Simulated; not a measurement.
# Nudged elastic band run: BBrH4O

input.yaml

```yaml
crystal:
  periodic: [false, false, false]
  atoms:
    - { symbol: B, position_ang: [0.01572, -0.219307, -0.015615] }
    - { symbol: H, position_ang: [-0.075992, -0.335164, 1.216186] }
    - { symbol: H, position_ang: [1.077332, 0.052871, -0.542505] }
    - { symbol: O, position_ang: [-1.034169, -0.477151, -0.800605] }
    - { symbol: H, position_ang: [-1.857563, -0.697225, -0.325026] }
    - { symbol: Br, position_ang: [-0.296823, 2.667268, 1.223213] }
    - { symbol: H, position_ang: [-0.156905, 1.223307, 1.427052] }
basis:
  gaussian: { orbitals: def2-SVP }
hamiltonian:
  xc: lda
neb:
  order_check: false
  images: 7
  f_tol: 0.5
  max_iterations: 60
  final_atoms:
    - { symbol: B, position_ang: [-0.29514095, 0.61577794, -0.41718054] }
    - { symbol: H, position_ang: [0.18108493, -0.36492196, 2.466281] }
    - { symbol: H, position_ang: [0.78521582, 0.07410899, -0.57036951] }
    - { symbol: O, position_ang: [-1.46716971, 0.01722854, -0.65349779] }
    - { symbol: H, position_ang: [-1.36322388, -0.90854205, -0.94730476] }
    - { symbol: Br, position_ang: [-0.33145344, 2.4316227, 0.16226198] }
    - { symbol: H, position_ang: [0.16228722, 0.34932484, 2.14250962] }
  initial_path:
    images:
      - { positions_ang: [[0.01572, -0.219307, -0.015615], [-0.075992, -0.335164, 1.216186], [1.077332, 0.052871, -0.542505], [-1.034169, -0.477151, -0.800605], [-1.857563, -0.697225, -0.325026], [-0.296823, 2.667268, 1.223213], [-0.156905, 1.223307, 1.427052]] }
      - { positions_ang: [[0.01277789, -0.16334854, -0.01179118], [-0.05631021, -0.25096345, 1.29705877], [1.06671141, 0.04409973, -0.5554992], [-1.07975335, -0.35999819, -0.77703118], [-1.82226152, -0.73831292, -0.36872054], [-0.30143061, 2.55066024, 1.1027721], [-0.14813362, 1.13246214, 1.49591124]] }
      - { positions_ang: [[0.00983578, -0.10739009, -0.00796737], [-0.03662842, -0.16676291, 1.37793154], [1.05609082, 0.03532845, -0.56849341], [-1.1253377, -0.24284537, -0.75345735], [-1.78696004, -0.77940083, -0.41241509], [-0.30603821, 2.43405247, 0.98233119], [-0.13936223, 1.04161727, 1.56477048]] }
      - { positions_ang: [[0.00689367, -0.05143163, -0.00414355], [-0.01694663, -0.08256236, 1.45880431], [1.04547024, 0.02655718, -0.58148761], [-1.17092205, -0.12569256, -0.72988353], [-1.75165856, -0.82048875, -0.45610963], [-0.31064582, 2.31744471, 0.86189029], [-0.13059085, 0.95077241, 1.63362972]] }
      - { positions_ang: [[0.00395156, 0.00452683, -0.00031973], [0.00273516, 0.00163819, 1.53967708], [1.03484965, 0.01778591, -0.59448182], [-1.2165064, -0.00853974, -0.70630971], [-1.71635708, -0.86157667, -0.49980417], [-0.31525343, 2.20083695, 0.74144938], [-0.12181947, 0.85992754, 1.70248896]] }
      - { positions_ang: [[-0.07082157, 0.15733961, -0.10453493], [0.0473226, -0.09000185, 1.77132806], [0.97244119, 0.03186668, -0.58845374], [-1.27917223, -0.00209767, -0.69310673], [-1.62807378, -0.87331801, -0.61167932], [-0.31930343, 2.25853339, 0.59665253], [-0.05079279, 0.73227687, 1.81249413]] }
      - { positions_ang: [[-0.1455947, 0.31015238, -0.20875014], [0.09191005, -0.18164189, 2.00297904], [0.91003274, 0.04594745, -0.58242566], [-1.34183805, 0.0043444, -0.67990375], [-1.53979048, -0.88505936, -0.72355446], [-0.32335344, 2.31622982, 0.45185568], [0.02023388, 0.60462619, 1.92249929]] }
      - { positions_ang: [[-0.22036782, 0.46296516, -0.31296534], [0.13649749, -0.27328192, 2.23463002], [0.84762428, 0.06002822, -0.57639759], [-1.40450388, 0.01078647, -0.66670077], [-1.45150718, -0.8968007, -0.83542961], [-0.32740344, 2.37392626, 0.30705883], [0.09126055, 0.47697552, 2.03250445]] }
      - { positions_ang: [[-0.29514095, 0.61577794, -0.41718054], [0.18108493, -0.36492196, 2.466281], [0.78521582, 0.07410899, -0.57036951], [-1.46716971, 0.01722854, -0.65349779], [-1.36322388, -0.90854205, -0.94730476], [-0.33145344, 2.4316227, 0.16226198], [0.16228722, 0.34932484, 2.14250962]] }
```

Command:

```bash
$ dft run input.yaml --threads 1 --pin off --max-ram 2048MiB --backend cpu --events-out ev --progress --plain --runs-dir out
```

Output, in part (warnings, iteration lines, the closing report on the highest movable image, with atoms numbered from 0):

```
NEB end point (image 0): max|allowed force component| = 1.534e-2 eV/Å (the criterion of neb.relax_end_points is 1.000e-1)
NEB end point (image 8): max|allowed force component| = 2.885e-2 eV/Å (the criterion of neb.relax_end_points is 1.000e-1)
NEB iter   1: max|band force component| = 3.916e0 eV/Å  barrier→ = 1.7053 eV  barrier← = 2.3492 eV  Δτ_max = 0.2000 Å  (225 SCF iters)
NEB iter   2: max|band force component| = 1.624e0 eV/Å  barrier→ = 0.6443 eV  barrier← = 1.2883 eV  Δτ_max = 0.2000 Å  (221 SCF iters)
NEB iter   3: max|band force component| = 1.581e0 eV/Å  barrier→ = 0.5015 eV  barrier← = 1.1454 eV  Δτ_max = 0.0998 Å  (220 SCF iters)
NEB iter   4: max|band force component| = 9.726e-1 eV/Å  barrier→ = 0.4616 eV  barrier← = 1.1056 eV  Δτ_max = 0.0499 Å  (190 SCF iters)
NEB iter   5: max|band force component| = 5.595e-1 eV/Å  barrier→ = 0.4193 eV  barrier← = 1.0633 eV  Δτ_max = 0.1000 Å  (195 SCF iters)
NEB iter   6: max|band force component| = 4.931e-1 eV/Å  barrier→ = 0.3673 eV  barrier← = 1.0112 eV  CI = image 3  Δτ_max = 0.0000 Å  (373 SCF iters)
Total energy: -72704.19105131 eV, -2671.8297404649 hartree
Atom 0 at    -0.105034     0.245234     0.071481 Å, force    -0.114209     0.465377    -0.201092 eV/Å
Atom 1 at    -0.038707    -0.241138     1.328349 Å, force     0.038346    -0.087025     0.177925 eV/Å
Atom 2 at     1.029554     0.112301    -0.364730 Å, force    -0.094181    -0.090867     0.056053 eV/Å
Atom 3 at    -1.278587    -0.047913    -0.559766 Å, force     0.078885    -0.034088     0.074152 eV/Å
Atom 4 at    -1.617598    -0.953607    -0.458985 Å, force     0.056903     0.000759    -0.033893 eV/Å
Atom 5 at    -0.170511     2.348415     0.723046 Å, force     0.011585     0.105258    -0.226023 eV/Å
Atom 6 at    -0.147517     0.751307     1.443304 Å, force     0.022671    -0.359413     0.152877 eV/Å
Dipole moment:    -0.103166    -0.552074     0.222988 e Å
```

The forces met the threshold. The threshold of 0.5 eV/Å is loose, so the images may lie well off the minimum-energy path. The order of the stationary point at the top wasn't checked. Another band between the same ends, with other settings, climbed to 0.223 eV only, so this may not be the lowest route. The orbitals stay closed-shell, which can raise the energy where a bond breaks towards radicals; this wasn't checked here.

Final band (atoms are numbered from 1 in the order of the input):

| image | path coordinate (Å) | energy (kJ/mol) | B1–H2 (Å) | Br6–H7 (Å) | B1–Br6 (Å) |
| --- | --- | --- | --- | --- | --- |
| 0 | 0.00 | 0.0 | 1.24 | 1.46 | 3.16 |
| 1 | 0.42 | 4.9 | 1.25 | 1.48 | 2.78 |
| 2 | 0.84 | 30.1 | 1.28 | 1.57 | 2.44 |
| 3 | 1.26 | 35.4 | 1.35 | 1.75 | 2.20 |
| 4 | 1.68 | 0.7 | 1.50 | 2.04 | 2.06 |
| 5 | 2.10 | -34.7 | 1.88 | 2.35 | 1.95 |
| 6 | 2.51 | -54.5 | 2.31 | 2.63 | 1.91 |
| 7 | 2.93 | -61.1 | 2.73 | 2.84 | 1.91 |
| 8 | 3.35 | -62.1 | 3.08 | 2.92 | 1.91 |

Time of the run: 48 s on 1 thread of Arm Neoverse V2, with other jobs on the host, peak memory 0.14 GiB.
